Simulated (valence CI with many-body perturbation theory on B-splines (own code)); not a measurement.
## Forbidden lines of Pa⁸⁴⁺

Calculated by relativistic CI+MBPT: five valence electrons over a frozen Dirac-Fock core [He], a basis of 9 s, 9 p, 8 d, 6 f, 3 g, 1 h functions for each j, with the one-electron correlation potential Σ1 (screened to all orders), the two-electron term Σ2, the three-electron term Σ3, Breit, model QED; selected single and double excitations, second order for the rest (own B-spline code, finite nucleus).

No measured spectrum was set against this ion. As an estimate, large intervals hold to a few tenths of a per cent, small ones and those within an open d or f shell to about a per cent. Among the levels kept, up to 1300 cm⁻¹ of a level comes from second order outside the variational space, and about a tenth of that is noise between levels of different J, which matters for small intervals.

Lines 1 to 50 of 65 in falling wavelength, among levels below 154190 × 10³ cm⁻¹, chosen from the decays that carry over 1 % of a level's rate. Wavelengths and rates use the calculated energies. Electric multipoles are in the length gauge, E1 and E2 with the static RPA response of the core. S is in atomic units (e²a₀⁴ for E2 and M2, e²a₀⁶ for E3), for M1 in squared Bohr magnetons. Weak lines are less certain than strong ones. Lines between different terms over intervals too small for the method are left out, as are lines whose strength nearly cancels. The highest levels of a list are the least certain.

Levels are named by their leading jj configuration (3d3/2^4 stands for four electrons in 3d with j = 3/2), which in mixed levels can hold well under half, so a name can repeat and another be missing. Letters in brackets count levels of one name in rising energy.

```
λ vac (Å)                               Upper                       Lower  Type   A (s⁻¹)  S (a.u.)
    3.319          (2s^2 2p1/2 2p3/2^2) J=3/2  (2s^2 2p1/2^2 2p3/2) J=3/2    M1  4.54e+11  2.46e+00
    3.307                (2s^2 2p3/2^3) J=3/2  (2s^2 2p1/2 2p3/2^2) J=1/2    M1  1.14e+11  6.09e-01
    3.306  (2s^2 2p1/2 2p3/2 3p3/2) J=5/2 [a]  (2s^2 2p1/2^2 3p3/2) J=3/2    M1  2.90e+11  2.33e+00
    3.301  (2s^2 2p1/2 2p3/2 3p3/2) J=1/2 [a]  (2s^2 2p1/2^2 3p3/2) J=3/2    M1  2.24e+11  5.99e-01
    3.300          (2s^2 2p1/2 2p3/2^2) J=5/2  (2s^2 2p1/2^2 2p3/2) J=3/2    M1  7.49e+10  5.99e-01
    3.300          (2s^2 2p1/2 2p3/2^2) J=5/2  (2s^2 2p1/2^2 2p3/2) J=3/2    E2  7.03e+09  1.47e-05
    3.296      (2s^2 2p1/2 2p3/2 3p1/2) J=1/2  (2s^2 2p1/2^2 3p1/2) J=1/2    M1  3.08e+11  8.18e-01
    3.291  (2s^2 2p1/2 2p3/2 3p1/2) J=3/2 [a]  (2s^2 2p1/2^2 3p1/2) J=1/2    M1  2.22e+11  1.17e+00
    3.241                (2s^2 2p3/2^3) J=3/2  (2s^2 2p1/2 2p3/2^2) J=5/2    M1  1.20e+11  6.08e-01
    3.234          (2s^2 2p1/2 2p3/2^2) J=1/2  (2s^2 2p1/2^2 2p3/2) J=3/2    M1  2.38e+11  5.98e-01
    3.234          (2s^2 2p1/2 2p3/2^2) J=1/2  (2s^2 2p1/2^2 2p3/2) J=3/2    E2  5.56e+09  3.52e-06
    3.223                (2s^2 2p3/2^3) J=3/2  (2s^2 2p1/2 2p3/2^2) J=3/2    M1  4.77e+11  2.37e+00
   0.9324      (2s^2 2p1/2 2p3/2 3p1/2) J=1/2  (2s^2 2p1/2 2p3/2^2) J=1/2    M1  1.70e+11  1.02e-02
   0.9320  (2s^2 2p1/2 2p3/2 3p1/2) J=3/2 [a]  (2s^2 2p1/2 2p3/2^2) J=1/2    E2  8.84e+11  2.22e-06
   0.9320  (2s^2 2p1/2 2p3/2 3p1/2) J=3/2 [a]  (2s^2 2p1/2 2p3/2^2) J=1/2    M1  8.95e+10  1.07e-02
   0.9312      (2s^2 2p1/2 2p3/2 3p1/2) J=5/2  (2s^2 2p1/2 2p3/2^2) J=1/2    E2  1.85e+12  6.96e-06
   0.9274          (2s^2 2p1/2^2 3p1/2) J=1/2  (2s^2 2p1/2^2 2p3/2) J=3/2    E2  9.53e+12  1.17e-05
   0.9274          (2s^2 2p1/2^2 3p1/2) J=1/2  (2s^2 2p1/2^2 2p3/2) J=3/2    M1  5.14e+11  3.04e-02
   0.9271      (2s^2 2p1/2 2p3/2 3p1/2) J=1/2  (2s^2 2p1/2 2p3/2^2) J=5/2    E2  1.94e+12  2.37e-06
   0.9267  (2s^2 2p1/2 2p3/2 3p1/2) J=3/2 [a]  (2s^2 2p1/2 2p3/2^2) J=5/2    M1  3.19e+11  3.77e-02
   0.9267  (2s^2 2p1/2 2p3/2 3p1/2) J=3/2 [a]  (2s^2 2p1/2 2p3/2^2) J=5/2    E2  1.25e+11  3.04e-07
   0.9267  (2s^2 2p1/2 2p3/2 3p1/2) J=3/2 [b]  (2s^2 2p1/2 2p3/2^2) J=1/2    E2  9.66e+11  2.36e-06
   0.9259      (2s^2 2p1/2 2p3/2 3p1/2) J=5/2  (2s^2 2p1/2 2p3/2^2) J=5/2    E2  5.38e+12  1.96e-05
   0.9259      (2s^2 2p1/2 2p3/2 3p1/2) J=5/2  (2s^2 2p1/2 2p3/2^2) J=5/2    M1  2.45e+11  4.32e-02
   0.9256      (2s^2 2p1/2 2p3/2 3p1/2) J=1/2  (2s^2 2p1/2 2p3/2^2) J=3/2    E2  2.92e+12  3.54e-06
   0.9256      (2s^2 2p1/2 2p3/2 3p1/2) J=1/2  (2s^2 2p1/2 2p3/2^2) J=3/2    M1  4.38e+11  2.57e-02
   0.9252  (2s^2 2p1/2 2p3/2 3p1/2) J=3/2 [a]  (2s^2 2p1/2 2p3/2^2) J=3/2    E2  5.63e+12  1.36e-05
   0.9245      (2s^2 2p1/2 2p3/2 3p1/2) J=5/2  (2s^2 2p1/2 2p3/2^2) J=3/2    E2  1.35e+12  4.87e-06
   0.9214  (2s^2 2p1/2 2p3/2 3p1/2) J=3/2 [b]  (2s^2 2p1/2 2p3/2^2) J=5/2    E2  5.27e+12  1.25e-05
   0.9199  (2s^2 2p1/2 2p3/2 3p1/2) J=3/2 [b]  (2s^2 2p1/2 2p3/2^2) J=3/2    E2  5.40e+11  1.27e-06
   0.9199  (2s^2 2p1/2 2p3/2 3p1/2) J=3/2 [b]  (2s^2 2p1/2 2p3/2^2) J=3/2    M1  2.37e+11  2.74e-02
   0.8581  (2s^2 2p1/2 2p3/2 3p3/2) J=3/2 [b]  (2s^2 2p1/2 2p3/2^2) J=1/2    E2  1.89e+12  3.14e-06
   0.8576  (2s^2 2p1/2 2p3/2 3p3/2) J=5/2 [b]  (2s^2 2p1/2 2p3/2^2) J=1/2    E2  1.98e+12  4.91e-06
   0.8571  (2s 2p1/2^2 2p3/2 3p3/2) J=1/2 [b]  (2s 2p1/2^2 2p3/2^2) J=3/2    E2  6.03e+12  4.98e-06
   0.8562  (2s^2 2p1/2 2p3/2 3p3/2) J=5/2 [a]  (2s^2 2p1/2 2p3/2^2) J=5/2    E2  7.82e+11  1.93e-06
   0.8559  (2s^2 2p1/2 2p3/2 3p3/2) J=1/2 [a]  (2s^2 2p1/2 2p3/2^2) J=5/2    E2  9.83e+11  8.07e-07
   0.8558          (2s^2 2p1/2^2 3p3/2) J=3/2  (2s^2 2p1/2^2 2p3/2) J=3/2    E2  4.95e+12  8.13e-06
   0.8556  (2s^2 2p1/2 2p3/2 3p3/2) J=3/2 [a]  (2s^2 2p1/2 2p3/2^2) J=5/2    E2  2.60e+12  4.25e-06
   0.8554      (2s^2 2p1/2 2p3/2 3p3/2) J=7/2  (2s^2 2p1/2 2p3/2^2) J=5/2    E2  3.55e+12  1.16e-05
   0.8550  (2s^2 2p1/2 2p3/2 3p3/2) J=5/2 [a]  (2s^2 2p1/2 2p3/2^2) J=3/2    E2  3.12e+12  7.64e-06
   0.8547  (2s^2 2p1/2 2p3/2 3p3/2) J=1/2 [a]  (2s^2 2p1/2 2p3/2^2) J=3/2    E2  3.06e+12  2.49e-06
   0.8544  (2s^2 2p1/2 2p3/2 3p3/2) J=3/2 [a]  (2s^2 2p1/2 2p3/2^2) J=3/2    E2  1.15e+12  1.87e-06
   0.8541      (2s^2 2p1/2 2p3/2 3p3/2) J=7/2  (2s^2 2p1/2 2p3/2^2) J=3/2    E2  4.00e+11  1.30e-06
   0.8511  (2s^2 2p1/2 2p3/2 3p3/2) J=1/2 [b]  (2s^2 2p1/2 2p3/2^2) J=5/2    E2  6.64e+12  5.30e-06
   0.8499  (2s^2 2p1/2 2p3/2 3p3/2) J=1/2 [b]  (2s^2 2p1/2 2p3/2^2) J=3/2    E2  3.35e+12  2.65e-06
   0.8359      (2s 2p1/2^2 2p3/2 3d5/2) J=9/2  (2s 2p1/2^2 2p3/2^2) J=5/2    M2  4.13e+11  1.50e-06
   0.8359      (2s 2p1/2^2 2p3/2 3d5/2) J=9/2  (2s 2p1/2^2 2p3/2^2) J=5/2    E3  2.68e+10  2.43e-07
   0.8329      (2s^2 2p1/2 2p3/2 3d5/2) J=9/2  (2s^2 2p1/2 2p3/2^2) J=5/2    M2  4.13e+11  1.48e-06
   0.8329      (2s^2 2p1/2 2p3/2 3d5/2) J=9/2  (2s^2 2p1/2 2p3/2^2) J=5/2    E3  2.74e+10  2.42e-07
   0.6798  (2s^2 2p1/2 2p3/2 3p3/2) J=5/2 [a]  (2s^2 2p1/2^2 2p3/2) J=3/2    E2  1.08e+12  8.41e-07
```

Time and hardware: the run behind this took 2.8 min of wall time on one thread of Arm Neoverse V1. The host was shared with other jobs, which can slow a run.
